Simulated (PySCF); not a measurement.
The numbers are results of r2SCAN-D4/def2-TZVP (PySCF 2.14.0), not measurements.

```python
import json, numpy as np
from pyscf import gto, dft
from fastk import lowrank_exchange
atoms = """
O     -2.371997     0.350168     0.287807
Si    -0.832552     0.741110    -0.187361
Si     0.832534    -0.741074     0.187300
O      2.372013    -0.350184    -0.287777
H     -2.731829    -0.460480    -0.085186
H     -0.598950     2.082980     0.422545
H      0.598904    -2.082939    -0.422614
H      2.731875     0.460418     0.085286
"""
def scf(charge, spin, dm0=None):
    mol = gto.M(atom=atoms, basis='def2-tzvp', ecp={}, charge=charge, spin=spin, verbose=4, max_memory=3780)
    mf = dft.KS(mol, xc='r2scan').density_fit(auxbasis="def2-universal-jkfit")
    mf.disp = 'd4'
    mf.grids.level = 4
    mf.conv_tol = 1e-8
    mf.max_cycle = 60
    mf.kernel(dm0)
    if not mf.converged:
        mf = mf.newton().run(mf.mo_coeff, mf.mo_occ).undo_soscf()
    return mf
mf = scf(0, 0)
lowrank_exchange(mf)  # same exchange matrices as the stock routine, built faster for response steps
e, occ = np.ravel(mf.mo_energy), np.ravel(mf.mo_occ)
ev = 27.211386245988
occupied, empty = np.sort(e[occ > 0]) * ev, np.sort(e[occ == 0]) * ev
print("highest occupied levels (eV):", np.round(occupied[-6:], 3))
print("lowest empty levels (eV):", np.round(empty[:6], 3))
res = dict(converged=bool(mf.converged), energy=mf.e_tot, dispersion=float(mf.get_dispersion()) if mf.do_disp() else 0.0, nlc=bool(mf.do_nlc()), nao=mf.mol.nao, cycles=mf.cycles,
           occupied=occupied[-8:].tolist(), empty=empty[:8].tolist(), dipole=mf.dip_moment().tolist(), s2=float(mf.spin_square()[0]),
           mulliken=mf.mulliken_pop(verbose=3)[1].tolist(), meta_lowdin=mf.mulliken_meta(verbose=3)[1].tolist())
mf.grids = dft.gen_grid.Grids(mf.mol).set(level=2).build()  # coarser grid for the response steps
for singlet, n in ((True, 6), (False, 3)):
    td = mf.TDA(); td.singlet = singlet; td.nstates = n; td.conv_tol = 1e-4; td.kernel(); td.analyze(verbose=3)
    res["singlets" if singlet else "triplets"] = dict(e=(td.e * ev).tolist(), converged=np.ravel(td.converged).tolist(), f=td.oscillator_strength().tolist() if singlet else None)
dm = mf.make_rdm1()
res["vertical"] = []
for charge, spin in [(1, 1)]:
    ion = scf(charge, spin, np.array([dm / 2, dm / 2]) if dm.ndim == 2 else dm.sum(0))
    res["vertical"].append(dict(charge=charge, spin=spin, energy=ion.e_tot, converged=bool(ion.converged), s2=float(ion.spin_square()[0]), homo=float(np.ravel(ion.mo_energy)[np.ravel(ion.mo_occ) > 0].max() * ev)))
json.dump(res, open("result.json", "w"))
```

Output (fastk is a local helper that only speeds up exchange builds; the second block of atomic charges is the meta-Löwdin one):

```
nuclear repulsion = 201.558393722978
number of shells = 64
number of NR pGTOs = 250
number of NR cGTOs = 160
basis = def2-tzvp
ecp = {}

******** <class 'pyscf.df.df_jk.DFRKS'> ********
method = DFRKS
initial guess = minao
damping factor = 0
level_shift factor = 0
DIIS = <class 'pyscf.scf.diis.CDIIS'>
diis_start_cycle = 1
diis_space = 8
diis_damp = 0
SCF conv_tol = 1e-08
SCF conv_tol_grad = None
SCF max_cycles = 60
direct_scf = False
XC library pyscf.dft.libxc version 7.1.2
    S. Lehtola, C. Steigemann, M. J. T. Oliveira, and M. A. L. Marques,  SoftwareX 7, 1–5 (2018)
XC functionals = r2scan
    J. W. Furness, A. D. Kaplan, J. Ning, J. P. Perdew, and J. Sun,  J. Phys. Chem. Lett. 11, 8208–8215 (2020)
    J. W. Furness, A. D. Kaplan, J. Ning, J. P. Perdew, and J. Sun,  J. Phys. Chem. Lett. 11, 9248–9248 (2020)
    J. W. Furness, A. D. Kaplan, J. Ning, J. P. Perdew, and J. Sun,  J. Phys. Chem. Lett. 11, 8208–8215 (2020)
    J. W. Furness, A. D. Kaplan, J. Ning, J. P. Perdew, and J. Sun,  J. Phys. Chem. Lett. 11, 9248–9248 (2020)
radial grids:
    Treutler-Ahlrichs [JCP 102, 346 (1995); DOI:10.1063/1.469408] (M4) radial grids

becke partition: Becke, JCP 88, 2547 (1988); DOI:10.1063/1.454033
grids dens level: 4
symmetrized grids: False
small_rho_cutoff = 0
Initial guess from minao.
tot grids = 177192
Calc dispersion correction with DFTD4.
Parameters: xc=r2scan, atm=True
init E= -732.005998320146
  HOMO = -0.212883163438519  LUMO = -0.120437545042144  gap/eV = 2.51557
cycle= 1 E= -731.612220590375  delta_E= 0.394  |g|= 1.09  |ddm|= 2.24
  HOMO = -0.106391030295665  LUMO = -0.0626220270977247  gap/eV = 1.19102
cycle= 2 E= -730.448250513604  delta_E= 1.16  |g|= 2.53  |ddm|= 2.16
  HOMO = -0.162182788915182  LUMO = -0.0759289549935513  gap/eV = 2.34709
cycle= 3 E= -731.809153750101  delta_E= -1.36  |g|= 0.187  |ddm|= 1.81
  HOMO = -0.192233698567534  LUMO = -0.102839972478529  gap/eV = 2.43253
cycle= 4 E= -731.81878958107  delta_E= -0.00964  |g|= 0.0737  |ddm|= 0.267
  HOMO = -0.182183184282039  LUMO = -0.0946954913570988  gap/eV = 2.38066
cycle= 5 E= -731.820481479784  delta_E= -0.00169  |g|= 0.0183  |ddm|= 0.0984
  HOMO = -0.182902284640178  LUMO = -0.09479147072818  gap/eV = 2.39762
cycle= 6 E= -731.820569563469  delta_E= -8.81e-05  |g|= 0.00363  |ddm|= 0.0194
  HOMO = -0.182717797691524  LUMO = -0.0947259787205494  gap/eV = 2.39438
cycle= 7 E= -731.820572390524  delta_E= -2.83e-06  |g|= 0.00129  |ddm|= 0.00419
  HOMO = -0.182773989941069  LUMO = -0.0947590697020163  gap/eV = 2.39501
cycle= 8 E= -731.820571690103  delta_E= 7e-07  |g|= 0.00174  |ddm|= 0.00431
  HOMO = -0.182796189540376  LUMO = -0.0947723927442996  gap/eV = 2.39525
cycle= 9 E= -731.820573067287  delta_E= -1.38e-06  |g|= 6.86e-05  |ddm|= 0.00271
  HOMO = -0.182797759871278  LUMO = -0.0947748045541351  gap/eV = 2.39523
cycle= 10 E= -731.820573068396  delta_E= -1.11e-09  |g|= 4.27e-05  |ddm|= 0.000136
  HOMO = -0.182795713039766  LUMO = -0.0947725378999164  gap/eV = 2.39523
Extra cycle  E= -731.820573064574  delta_E= 3.82e-09  |g|= 9.91e-05  |ddm|= 0.000195
converged SCF energy = -731.820573064574
highest occupied levels (eV): [-9.978 -9.629 -9.076 -8.938 -7.396 -4.974]
lowest empty levels (eV): [-2.579 -1.671  0.497  0.826  1.834  2.137]
Calc dispersion correction with DFTD4.
Parameters: xc=r2scan, atm=True
Dipole moment(X, Y, Z, Debye):  0.00096, -0.00119,  0.00102
 ** Mulliken atomic charges  **
charge of    0O =     -0.50368
charge of    1Si =      0.20136
charge of    2Si =      0.20165
charge of    3O =     -0.50371
charge of    4H =      0.32967
charge of    5H =     -0.02750
charge of    6H =     -0.02750
charge of    7H =      0.32968
 ** Mulliken atomic charges  **
charge of    0O =     -0.71092
charge of    1Si =      0.43489
charge of    2Si =      0.43516
charge of    3O =     -0.71093
charge of    4H =      0.35692
charge of    5H =     -0.08103
charge of    6H =     -0.08103
charge of    7H =      0.35693
tot grids = 67760

******** <class 'pyscf.tdscf.rks.TDA'> for <class 'pyscf.df.df_jk.DFRKS'> ********
nstates = 6 singlet
deg_eia_thresh = 1.000e-03
wfnsym = None
conv_tol = 0.0001
eigh lindep = 1e-12
eigh level_shift = 0
eigh max_cycle = 100

Excitation energies (eV)
[3.41372761 4.3533612  4.99512484 5.63531739 5.76259926 6.01484112]

** Singlet excitation energies and oscillator strengths **
Excited State   1:      3.41373 eV    363.19 nm  f=0.0000
Excited State   2:      4.35336 eV    284.80 nm  f=0.5484
Excited State   3:      4.99512 eV    248.21 nm  f=0.0000
Excited State   4:      5.63532 eV    220.01 nm  f=0.0000
Excited State   5:      5.76260 eV    215.15 nm  f=0.0216
Excited State   6:      6.01484 eV    206.13 nm  f=0.0424

******** <class 'pyscf.tdscf.rks.TDA'> for <class 'pyscf.df.df_jk.DFRKS'> ********
nstates = 3 triplet
deg_eia_thresh = 1.000e-03
wfnsym = None
conv_tol = 0.0001
eigh lindep = 1e-12
eigh level_shift = 0
eigh max_cycle = 100

Excitation energies (eV)
[1.33223749 2.70922985 4.38823425]

** Triplet excitation energies and oscillator strengths **
Excited State   1:      1.33224 eV    930.65 nm  f=0.0000
Excited State   2:      2.70923 eV    457.64 nm  f=0.0000
Excited State   3:      4.38823 eV    282.54 nm  f=0.0000

nuclear repulsion = 201.558393722978
number of shells = 64
number of NR pGTOs = 250
number of NR cGTOs = 160
basis = def2-tzvp
ecp = {}

******** <class 'pyscf.df.df_jk.DFUKS'> ********
method = DFUKS
initial guess = minao
damping factor = 0
level_shift factor = 0
DIIS = <class 'pyscf.scf.diis.CDIIS'>
diis_start_cycle = 1
diis_space = 8
diis_damp = 0
SCF conv_tol = 1e-08
SCF conv_tol_grad = None
SCF max_cycles = 60
direct_scf = False
number electrons alpha = 24  beta = 23
XC library pyscf.dft.libxc version 7.1.2
    S. Lehtola, C. Steigemann, M. J. T. Oliveira, and M. A. L. Marques,  SoftwareX 7, 1–5 (2018)
XC functionals = r2scan
    J. W. Furness, A. D. Kaplan, J. Ning, J. P. Perdew, and J. Sun,  J. Phys. Chem. Lett. 11, 8208–8215 (2020)
    J. W. Furness, A. D. Kaplan, J. Ning, J. P. Perdew, and J. Sun,  J. Phys. Chem. Lett. 11, 9248–9248 (2020)
    J. W. Furness, A. D. Kaplan, J. Ning, J. P. Perdew, and J. Sun,  J. Phys. Chem. Lett. 11, 8208–8215 (2020)
    J. W. Furness, A. D. Kaplan, J. Ning, J. P. Perdew, and J. Sun,  J. Phys. Chem. Lett. 11, 9248–9248 (2020)
radial grids:
    Treutler-Ahlrichs [JCP 102, 346 (1995); DOI:10.1063/1.469408] (M4) radial grids

becke partition: Becke, JCP 88, 2547 (1988); DOI:10.1063/1.454033
grids dens level: 4
symmetrized grids: False
small_rho_cutoff = 0
tot grids = 177192
Calc dispersion correction with DFTD4.
Parameters: xc=r2scan, atm=True
init E= -731.82036106088
  alpha nocc = 24  HOMO = -0.182796597293411  LUMO = -0.0947736526599389
  beta  nocc = 23  HOMO = -0.271791790790772  LUMO = -0.182796597293411

WARN: HOMO -0.182796597293411 >= LUMO -0.182796597293411

cycle= 1 E= -731.518928148579  delta_E= 0.301  |g|= 0.158  |ddm|= 0.716
  alpha nocc = 24  HOMO = -0.468742850862647  LUMO = -0.319146282355088
  beta  nocc = 23  HOMO = -0.513743152561255  LUMO = -0.417646052682109
  HOMO = -0.468742850863  LUMO = -0.417646052682  gap/eV = 1.39041
cycle= 2 E= -731.528390870426  delta_E= -0.00946  |g|= 0.146  |ddm|= 0.484
  alpha nocc = 24  HOMO = -0.433641001520769  LUMO = -0.285673939766341
  beta  nocc = 23  HOMO = -0.485833196569182  LUMO = -0.375771569952533
  HOMO = -0.433641001521  LUMO = -0.375771569953  gap/eV = 1.57471
cycle= 3 E= -731.541806530266  delta_E= -0.0134  |g|= 0.0527  |ddm|= 0.183
  alpha nocc = 24  HOMO = -0.432104550439441  LUMO = -0.281862458322735
  beta  nocc = 23  HOMO = -0.481174038664882  LUMO = -0.371495724738359
  HOMO = -0.432104550439  LUMO = -0.371495724738  gap/eV = 1.64925
cycle= 4 E= -731.542528123679  delta_E= -0.000722  |g|= 0.0306  |ddm|= 0.04
  alpha nocc = 24  HOMO = -0.4310337061846  LUMO = -0.277481980722132
  beta  nocc = 23  HOMO = -0.479877402186105  LUMO = -0.366326594292751
  HOMO = -0.431033706185  LUMO = -0.366326594293  gap/eV = 1.76077
cycle= 5 E= -731.542945075188  delta_E= -0.000417  |g|= 0.00564  |ddm|= 0.0235
  alpha nocc = 24  HOMO = -0.431729849335255  LUMO = -0.277050609586285
  beta  nocc = 23  HOMO = -0.479815198345626  LUMO = -0.365034865525473
  HOMO = -0.431729849335  LUMO = -0.365034865525  gap/eV = 1.81486
cycle= 6 E= -731.542970861321  delta_E= -2.58e-05  |g|= 0.00159  |ddm|= 0.00901
  alpha nocc = 24  HOMO = -0.431988500318525  LUMO = -0.276951857358386
  beta  nocc = 23  HOMO = -0.479998246557614  LUMO = -0.364896037594974
  HOMO = -0.431988500319  LUMO = -0.364896037595  gap/eV = 1.82568
cycle= 7 E= -731.542972986581  delta_E= -2.13e-06  |g|= 0.000433  |ddm|= 0.00243
  alpha nocc = 24  HOMO = -0.432010095902562  LUMO = -0.276976201903807
  beta  nocc = 23  HOMO = -0.479993466214594  LUMO = -0.364843580060146
  HOMO = -0.432010095903  LUMO = -0.36484358006  gap/eV = 1.82769
cycle= 8 E= -731.542973142307  delta_E= -1.56e-07  |g|= 0.000198  |ddm|= 0.000733
  alpha nocc = 24  HOMO = -0.432007858362283  LUMO = -0.276980367625242
  beta  nocc = 23  HOMO = -0.479987687291079  LUMO = -0.364839367576828
  HOMO = -0.432007858362  LUMO = -0.364839367577  gap/eV = 1.82775
cycle= 9 E= -731.542973159892  delta_E= -1.76e-08  |g|= 0.000132  |ddm|= 0.000403
  alpha nocc = 24  HOMO = -0.432004023355745  LUMO = -0.276978346061337
  beta  nocc = 23  HOMO = -0.479982796912978  LUMO = -0.364835687925996
  HOMO = -0.432004023356  LUMO = -0.364835687926  gap/eV = 1.82774
cycle= 10 E= -731.542973174759  delta_E= -1.49e-08  |g|= 2.89e-05  |ddm|= 0.000219
  alpha nocc = 24  HOMO = -0.4320050534307  LUMO = -0.276982353325268
  beta  nocc = 23  HOMO = -0.479983834807697  LUMO = -0.364839042598376
  HOMO = -0.432005053431  LUMO = -0.364839042598  gap/eV = 1.82768
cycle= 11 E= -731.542973175613  delta_E= -8.54e-10  |g|= 5.22e-06  |ddm|= 5.12e-05
  alpha nocc = 24  HOMO = -0.432003884150305  LUMO = -0.276980922496116
  beta  nocc = 23  HOMO = -0.479982677720145  LUMO = -0.364837520376255
  HOMO = -0.43200388415  LUMO = -0.364837520376  gap/eV = 1.82769
Extra cycle  E= -731.542973175641  delta_E= -2.84e-11  |g|= 4.25e-06  |ddm|= 1.06e-05
converged SCF energy = -731.542973175641  <S^2> = 0.76508753  2S+1 = 2.0150311
```

Cost: around 7 core-minutes (rough).
